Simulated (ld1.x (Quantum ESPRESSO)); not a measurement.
tin: RRKJ pseudisation with LDA (PZ), fully relativistic reference atom.

ld1.x (Quantum ESPRESSO) 7.5 was run on this input:

```
&input
   title='Sn', zed=50., rel=2, dft='PZ', iswitch=3,
   config='[Kr] 4d10 5s2 5p2 5d-2', rel_dist='average',
   nld=5, rlderiv=2.95, eminld=-3.0, emaxld=5.0, deld=0.02
 /
 &inputp
   pseudotype=2, tm=.false., lloc=2,
   nlcc=.true.,
   file_pseudopw='Sn.UPF', file_wfcaegen='ae.wfc', file_wfcncgen='nc.wfc', file_beta='beta', file_chi='chi'
 /
3
5S  1  0   2.00   0.00  1.90  1.90  0.0
5P  2  1   2.00   0.00  2.70  2.70  0.0
5D  3  2  -2.00   0.05  2.65  2.65  0.0
 &test
   configts(1)='5s2 5p2'
 /
```

Command:

```bash
ld1.x < Sn.in > Sn.out
```

Resulting log (shortened: banner, matrices, multipoles, cross overlaps and the repeated all-electron block are left out):

```
[... start of the log left out ...]
     s(5P/5P) =  1.000000  <r> =   3.1149  <r2> =   11.3639  r(max) =   2.4608
     s(5P/5P) =  1.000000  <r> =   3.2724  <r2> =   12.5510  r(max) =   2.5869

     ------------------------ End of All-electron run ------------------------

     --------------------- Generating NC pseudopotential ---------------------

      Generating local pot.: lloc=2, j= 1.50, matching radius rcloc =   2.6500

      Generating local pot.: lloc=2, j= 2.50, matching radius rcloc =   2.6500

      Computing core charge for nlcc:

       r > 1.76 : true rho core
       r < 1.76 : rho core = a sin(br)/r    a=   3.66  b=   1.54

      Integrated core pseudo-charge :   5.44

     Fully relativistic calculation: |psi|^2

     Wfc 5S LC norm =  0.99992694 SC norm =  0.00007150 missing  0.00000156

     Wfc 5P LC norm =  0.99995832 SC norm =  0.00004150 missing  0.00000018

     Wfc 5P LC norm =  0.99996242 SC norm =  0.00003399 missing  0.00000360

      Wfc   5S  rcut= 1.893  Estimated cut-off energy=       34.14 Ry
     l=   0 Node at 0.59183760
      This function has    1 nodes for 0 < r <    1.893

 %%%%%%%%%%%%%%%%%%%%%%%%%%%%%%%%%%%%%%%%%%%%%%%%%%%%%%%%%%%%%%%%%%%%%%%%%%%%%%
     Error in routine compute_phi (1):
     phi has nodes before r_c
 %%%%%%%%%%%%%%%%%%%%%%%%%%%%%%%%%%%%%%%%%%%%%%%%%%%%%%%%%%%%%%%%%%%%%%%%%%%%%%

     stopping ...
```

The run stopped because the RRKJ expansion in Bessel functions gave a pseudo-wave with a node inside its radius.

The run took about 0.13 s on one core of a shared server CPU.
